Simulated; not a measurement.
Reactions of CH$_{4}$F$_{2}$Si, SMILES `C[SiH](F)F`.

Computed with an electronic-structure code on PBE0-D4/def2-TZVP structures; ΔE is electronic, products minus reactants. CCSD(T)/CBS is the MP2 limit (def2-TZVPP, def2-QZVPP) plus CCSD(T) − MP2 in def2-TZVPP, frozen cores. This one scheme is used for every species, atoms too. DFT in def2-TZVPP. Open shells (•) are unrestricted, without spin–orbit coupling. Spin–orbit coupling would lower the free atoms: a little for F. def2 core potentials past Kr. For In outer-core shells are correlated without core-valence functions, so the limit isn't a true one: a few kJ/mol of doubt a bond, and 10 to 20 or more in all where bonds break to atoms. One conformer a species, not always the lowest.

```
                                                                   reaction  ωB97X-V (eV)  PBE-D4 (eV)  CCSD(T)/CBS(def2) (eV)
                            `C[SiH](F)F` + `C=C=N` → `C=C=N[SiH](F)F` + CH₄         -0.70        -0.66                   -0.72
                      `C[SiH](F)F` + `O[SiH2]O` → `O[SiH2]O[SiH](F)F` + CH₄         -1.33        -1.21                   -1.37
`C[SiH](F)F` + `C[NH][In]([Cl])[Cl]` → `C[N](C)[In]([Cl])[Cl]` + `F[SiH2]F`          0.86         0.87                    0.85
                                    `C[SiH](F)F` + PH₃ → `C[SiH](F)P` + H–F          1.47         1.26                    1.42
                      `C[SiH](F)F` + `O[SiH2]O` → `C[SiH](F)O[SiH2]O` + H–F          0.27         0.27                    0.22
                                     `C[SiH](F)F` + F• → `C[Si](F)F`• + H–F         -1.56        -2.01                   -1.71
```

Largest T1 diagnostic: 0.015, for `C=C=N`.

Wall-clock times of runs on species here (2 to 13 atoms): PBE-D4/def2-TZVPP single point (14 runs), 0.2 to 4.3 s each on 2 to 4 threads, plus one NVIDIA H100 GPU for 2 of the runs; PBE0-D4/def2-TZVP vibrational analysis (12 runs), 1.2 s to 2.9 min each on 2 to 4 threads, plus one NVIDIA H100 GPU for one of the runs. They ran on various AMD EPYC, Arm Neoverse and Intel Xeon processors (where recorded). Some hosts and some GPUs were shared, and the program was a development build.
